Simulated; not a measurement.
CH5NOSeSi (`N[SiH2]C(O)=[Se]`). Charge 0, multiplicity 1. All single points use the PBE0-D4/def2-TZVP geometry. It is one conformer, not always the lowest.

```xyz
10

N     0.445    1.742    0.206
Si    0.520    0.107    0.668
C    -0.521   -0.878   -0.581
O    -0.236   -2.170   -0.629
Se   -1.829   -0.138   -1.528
H    -0.421    2.117   -0.151
H     1.032    2.442    0.626
H     1.930   -0.359    0.647
H    -0.066   -0.264    1.989
H    -0.854   -2.599   -1.248
```

(1) What is the dipole moment at B3LYP/def2-TZVPP? (Best estimate.)

(2) And with PBE, r2SCAN, ωB97M-V? (Estimate.)

(3) Give the Mulliken charges with B3LYP, PBE, ωB97M-V in def2-TZVPP. (Estimate.)

Results:

(1) Computed: 0.97 D, with components (0.65, 0.20, 0.68) D in this frame, pointing from negative to positive charge.

(2) The program gave: PBE 0.84 D, r2SCAN 1.00 D, ωB97M-V 1.06 D.

(3) Computed: 
```
atom  B3LYP    PBE  ωB97M-V
  N1  -0.38  -0.37    -0.36
 Si2   0.44   0.35     0.38
  C3   0.06   0.07     0.02
  O4  -0.21  -0.16    -0.20
 Se5  -0.23  -0.24    -0.21
  H6   0.15   0.15     0.13
  H7   0.14   0.15     0.11
  H8  -0.07  -0.06    -0.03
  H9  -0.09  -0.08    -0.05
 H10   0.20   0.19     0.20
```

B3LYP here is the variant with VWN-RPA as its local correlation; programs differ in this.

Wall-clock times of runs on this molecule (10 atoms): PBE0-D4/def2-TZVPP single point, 3.9 s; B97M-V/def2-TZVPP single point, 11 s; wB97M-V/def2-TZVPP single point, 15 s; PBE0-D4/def2-TZVP relaxation, 81 s; PBE0-D4/def2-TZVP vibrational analysis, 3 min. They ran on 4 threads of Arm Neoverse V1. The hosts were shared, so the times are rough. The program was a development build.
